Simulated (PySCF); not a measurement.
C$_{4}$H$_{10}$AlO (SMILES [CH3][Al+][O]C(C)C), charge +1, singlet, at a GFN2-xTB geometry (such geometries of metal compounds can be far from the true shape); PBE/6-31G, IEF-PCM(chloroform) run with PySCF.

Input for PySCF:
```python
from pyscf import gto, scf, dft, solvent

mol = gto.M(
    atom='''
Al   -0.108895    0.571394    1.337179
C     0.032116    1.183632    3.199243
H    -0.267825    0.370871    3.871765
H    -0.629343    2.046584    3.345672
H     1.068657    1.473858    3.408857
O    -0.275672    0.100965   -0.189199
C    -0.293284   -0.401610   -1.552106
C    -0.339141   -1.915668   -1.496014
C     0.934003    0.128947   -2.266277
H    -1.206293   -0.004616   -2.007122
H     0.564225   -2.303433   -1.028167
H    -0.412124   -2.316882   -2.503454
H    -1.205410   -2.248835   -0.927518
H     0.950891    1.216729   -2.236191
H     1.838500   -0.254257   -1.796789
H     0.917569   -0.187670   -3.305865
''',
    basis='6-31g',
    charge=1,
    spin=0,
    verbose=4,
)

mf = dft.RKS(mol)
mf.xc = 'pbe'
mf = mf.PCM()
mf.with_solvent.method = 'IEF-PCM'
mf.with_solvent.eps = 4.7113
mf.with_solvent.lebedev_order = 41
mf.kernel()
mf.analyze()
```

Output, abridged:

```
PySCF version 2.14.0

[INPUT] verbose = 4
[INPUT] num. atoms = 16
[INPUT] num. electrons = 54
[INPUT] charge = 1
[INPUT] spin (= nelec alpha-beta = 2S) = 0
[INPUT] symmetry False subgroup None
[INPUT] Mole.unit = angstrom
[INPUT] Symbol           X                Y                Z      unit          X                Y                Z       unit  Magmom
[INPUT]  1 Al    -0.108895000000   0.571394000000   1.337179000000 AA   -0.205781726335   1.079778169220   2.526902089520 Bohr   0.0
[INPUT]  2 C      0.032116000000   1.183632000000   3.199243000000 AA    0.060690444217   2.236740312271   6.045693075932 Bohr   0.0
[INPUT]  3 H     -0.267825000000   0.370871000000   3.871765000000 AA   -0.506115899312   0.700844617544   7.316575468677 Bohr   0.0
[INPUT]  4 H     -0.629343000000   2.046584000000   3.345672000000 AA   -1.189285908412   3.867483250917   6.322403782626 Bohr   0.0
[INPUT]  5 H      1.068657000000   1.473858000000   3.408857000000 AA    2.019469051099   2.785187966499   6.441806127806 Bohr   0.0
[INPUT]  6 O     -0.275672000000   0.100965000000  -0.189199000000 AA   -0.520944580211   0.190796198167  -0.357534293042 Bohr   0.0
[INPUT]  7 C     -0.293284000000  -0.401610000000  -1.552106000000 AA   -0.554226436717  -0.758932908887  -2.933055256294 Bohr   0.0
[INPUT]  8 C     -0.339141000000  -1.915668000000  -1.496014000000 AA   -0.640883607611  -3.620087865593  -2.827056738515 Bohr   0.0
[INPUT]  9 C      0.934003000000   0.128947000000  -2.266277000000 AA    1.765009869522   0.243674514584  -4.282642852401 Bohr   0.0
[INPUT] 10 H     -1.206293000000  -0.004616000000  -2.007122000000 AA   -2.279563395980  -0.008722975791  -3.792910878589 Bohr   0.0
[INPUT] 11 H      0.564225000000  -2.303433000000  -1.028167000000 AA    1.066230722633  -4.352857516285  -1.942954040316 Bohr   0.0
[INPUT] 12 H     -0.412124000000  -2.316882000000  -2.503454000000 AA   -0.778801489360  -4.378272442935  -4.730842425447 Bohr   0.0
[INPUT] 13 H     -1.205410000000  -2.248835000000  -0.927518000000 AA   -2.277894767812  -4.249682249336  -1.752754995604 Bohr   0.0
[INPUT] 14 H      0.950891000000   1.216729000000  -2.236191000000 AA    1.796923564314   2.299284577816  -4.225788552217 Bohr   0.0
[INPUT] 15 H      1.838500000000  -0.254257000000  -1.796789000000 AA    3.474261480013  -0.480476095254  -3.395439113631 Bohr   0.0
[INPUT] 16 H      0.917569000000  -0.187670000000  -3.305865000000 AA    1.733954110391  -0.354644901797  -6.247179454785 Bohr   0.0

nuclear repulsion = 276.96384653499
number of shells = 52
number of NR pGTOs = 196
number of NR cGTOs = 78
basis = 6-31g
ecp = {}

******** <class 'pyscf.solvent._attach_solvent.PCMRKS'> ********
method = PCMRKS
initial guess = minao
damping factor = 0
level_shift factor = 0
DIIS = <class 'pyscf.scf.diis.CDIIS'>
diis_start_cycle = 1
diis_space = 8
diis_damp = 0
SCF conv_tol = 1e-09
SCF conv_tol_grad = None
SCF max_cycles = 50
direct_scf = True
direct_scf_tol = 1e-13
XC library pyscf.dft.libxc version 7.1.2
    S. Lehtola, C. Steigemann, M. J. T. Oliveira, and M. A. L. Marques,  SoftwareX 7, 1–5 (2018)
XC functionals = pbe
    J. P. Perdew, K. Burke, and M. Ernzerhof,  Phys. Rev. Lett. 77, 3865 (1996)
    J. P. Perdew, K. Burke, and M. Ernzerhof,  Phys. Rev. Lett. 78, 1396 (1997)
    J. P. Perdew, K. Burke, and M. Ernzerhof,  Phys. Rev. Lett. 77, 3865 (1996)
    J. P. Perdew, K. Burke, and M. Ernzerhof,  Phys. Rev. Lett. 78, 1396 (1997)
radial grids:
    Treutler-Ahlrichs [JCP 102, 346 (1995); DOI:10.1063/1.469408] (M4) radial grids

becke partition: Becke, JCP 88, 2547 (1988); DOI:10.1063/1.454033
pruning grids: <function nwchem_prune>
grids dens level: 3
symmetrized grids: False
atomic radii adjust function: <function treutler_atomic_radii_adjust>
small_rho_cutoff = 0
******** <class 'pyscf.solvent.pcm.PCM'> (In testing) ********

WARN: PCM is an experimental feature. It is still in testing.
Features and APIs may be changed in the future.

lebedev_order = 41 (590 grids per sphere)
eps = 4.7113
frozen = False
Set gradient conv threshold to 3.16228e-05
Initial guess from minao.
tot grids = 187816
PCM E_diel = -0.000498339224584443
Solvent Energy = -0.000498339224584443
init E= -475.780998042606
  HOMO = -0.350898754107292  LUMO = -0.116206346399892  gap/eV = 6.38631
PCM E_diel = -0.0868149521786444
Solvent Energy = -0.0868149521786444
cycle= 1 E= -475.197943296657  delta_E= 0.583  |g|= 0.978  |ddm|= 3.46
  HOMO = -0.173862479375343  LUMO = -0.0850118185329789  gap/eV = 2.41775
PCM E_diel = -0.135594712122766
Solvent Energy = -0.135594712122766
cycle= 2 E= -473.290209302403  delta_E= 1.91  |g|= 2.83  |ddm|= 2.81
  HOMO = -0.320596587464898  LUMO = -0.12593729931925  gap/eV = 5.29695
PCM E_diel = -0.0772310580776351
Solvent Energy = -0.0772310580776351
cycle= 3 E= -475.337410216332  delta_E= -2.05  |g|= 0.57  |ddm|= 2.36
  HOMO = -0.306722714858548  LUMO = -0.141710244233116  gap/eV = 4.49022
PCM E_diel = -0.0763392433657456
Solvent Energy = -0.0763392433657456
cycle= 4 E= -475.419343222415  delta_E= -0.0819  |g|= 0.154  |ddm|= 0.677
  HOMO = -0.301522261139993  LUMO = -0.137658065023504  gap/eV = 4.45897
PCM E_diel = -0.074837870771848
Solvent Energy = -0.074837870771848
cycle= 5 E= -475.425109815515  delta_E= -0.00577  |g|= 0.0598  |ddm|= 0.188
  HOMO = -0.302255478908527  LUMO = -0.139952823880309  gap/eV = 4.41648
PCM E_diel = -0.0749366986560093
Solvent Energy = -0.0749366986560093
cycle= 6 E= -475.425993117062  delta_E= -0.000883  |g|= 0.0158  |ddm|= 0.0591
  HOMO = -0.303457754397676  LUMO = -0.139683370624845  gap/eV = 4.45653
PCM E_diel = -0.074982962719253
Solvent Energy = -0.074982962719253
cycle= 7 E= -475.426061464362  delta_E= -6.83e-05  |g|= 0.00252  |ddm|= 0.0174
  HOMO = -0.303436410704713  LUMO = -0.139690006666216  gap/eV = 4.45577
PCM E_diel = -0.0750021610330633
Solvent Energy = -0.0750021610330633
cycle= 8 E= -475.426062486513  delta_E= -1.02e-06  |g|= 0.00107  |ddm|= 0.00212
  HOMO = -0.30352544148918  LUMO = -0.139692346806768  gap/eV = 4.45813
PCM E_diel = -0.0750092070675215
Solvent Energy = -0.0750092070675215
cycle= 9 E= -475.426062778678  delta_E= -2.92e-07  |g|= 0.000243  |ddm|= 0.00103
  HOMO = -0.303537303076229  LUMO = -0.139699212330608  gap/eV = 4.45826
PCM E_diel = -0.0750092254480264
Solvent Energy = -0.0750092254480264
cycle= 10 E= -475.426062790964  delta_E= -1.23e-08  |g|= 2.72e-05  |ddm|= 0.000228
  HOMO = -0.303536639845597  LUMO = -0.139695803081352  gap/eV = 4.45834
PCM E_diel = -0.0750097213373382
Solvent Energy = -0.0750097213373382
cycle= 11 E= -475.426062791198  delta_E= -2.34e-10  |g|= 3.01e-06  |ddm|= 4.5e-05
  HOMO = -0.303536264542465  LUMO = -0.139695790961632  gap/eV = 4.45833
PCM E_diel = -0.0750095806864303
Solvent Energy = -0.0750095806864303
Extra cycle  E= -475.426062791192  delta_E= 5.46e-12  |g|= 5.88e-06  |ddm|= 9.74e-06
converged SCF energy = -475.426062791192
**** SCF Summaries ****
Total Energy =                        -475.426062791192237
Nuclear Repulsion Energy =             276.963846534989500
One-electron Energy =                -1191.691290535021835
Two-electron Energy =                  439.376390789526624
Two-electron Coulomb Energy =          491.398238992400820
DFT Exchange-Correlation Energy =      -52.021848202874175
HOMO-LUMO gap [eV] =                     4.458326372307652
**** MO energy ****
MO #1   energy= -55.5209915458587  occ= 2
MO #2   energy= -18.8360331656934  occ= 2
MO #3   energy= -9.99450869956176  occ= 2
MO #4   energy= -9.95430160785428  occ= 2
MO #5   energy= -9.90529427031959  occ= 2
MO #6   energy= -9.90526167130095  occ= 2
MO #7   energy= -4.0678990477566   occ= 2
MO #8   energy= -2.67225617524315  occ= 2
MO #9   energy= -2.67223899853685  occ= 2
MO #10  energy= -2.66702943571931  occ= 2
MO #11  energy= -0.967781601459887 occ= 2
MO #12  energy= -0.744850145231921 occ= 2
MO #13  energy= -0.683548281642679 occ= 2
MO #14  energy= -0.656045240778883 occ= 2
MO #15  energy= -0.588372034249443 occ= 2
MO #16  energy= -0.494567841129324 occ= 2
MO #17  energy= -0.446654138403567 occ= 2
MO #18  energy= -0.422377863617185 occ= 2
MO #19  energy= -0.416845921059998 occ= 2
MO #20  energy= -0.416127401581234 occ= 2
MO #21  energy= -0.386075409428716 occ= 2
MO #22  energy= -0.372935877075288 occ= 2
MO #23  energy= -0.366098734542897 occ= 2
MO #24  energy= -0.357563810688672 occ= 2
MO #25  energy= -0.346025190212998 occ= 2
MO #26  energy= -0.305854818839291 occ= 2
MO #27  energy= -0.303536264542465 occ= 2
MO #28  energy= -0.139695790961632 occ= 0
MO #29  energy= -0.0935030014252951 occ= 0
MO #30  energy= -0.0933395919068118 occ= 0
MO #31  energy= 0.0250358071119021 occ= 0
MO #32  energy= 0.0363800215068617 occ= 0
MO #33  energy= 0.0681775778244835 occ= 0
MO #34  energy= 0.0738267427347017 occ= 0
MO #35  energy= 0.0765642377840126 occ= 0
 ** Mulliken pop on meta-lowdin orthogonal AOs  **
 ** Mulliken pop  **
 ** Mulliken atomic charges  **
charge of    0Al =      1.11229
charge of    1C =     -0.52445
charge of    2H =      0.17786
charge of    3H =      0.17803
charge of    4H =      0.17774
charge of    5O =     -0.48995
charge of    6C =      0.14412
charge of    7C =     -0.33850
charge of    8C =     -0.33845
charge of    9H =      0.13587
charge of   10H =      0.12203
charge of   11H =      0.13538
charge of   12H =      0.12533
charge of   13H =      0.12532
charge of   14H =      0.12204
charge of   15H =      0.13535

WARN: System has nonzero charge 1; the dipole moment is origin-dependent.
Location of origin: [0. 0. 0.]

Dipole moment(X, Y, Z, Debye): -0.19970,  2.16400,  5.41804
```
